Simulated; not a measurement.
Values are calculated unless marked as measured or tabulated.
Species: Cf0.6+. Configuration: [Hg] 5f10 6p(1/2: 2, 3/2: 3.4) 7s2 (fractional occupations, a model configuration). Level of theory: Dirac Kohn-Sham, PBE, spin-unpolarised, spherical densities, finite nucleus; open shells fill j = l - 1/2 first; Fermi nuclear charge, rms radius 5.84 fm (estimated from 0.836 A^(1/3) + 0.57 fm) (a radial shooting solver on a logarithmic mesh with Libxc functionals).

X-ray form factor f0, the Fourier transform of the density (f0(0) = 97.4):

sin(theta)/lambda (1/angstrom)  f0 (electrons)
0.05                                    95.984
0.1                                     92.451
0.15                                    88.003
0.2                                     83.309
0.25                                    78.620
0.3                                     74.084
0.4                                     65.891
0.5                                     59.093
0.6                                     53.501
0.8                                     44.831
1                                       38.357
1.25                                    32.120
1.5                                     27.093
2                                       19.677

The calculation behind this took 0.24 s on one thread (processor not recorded).
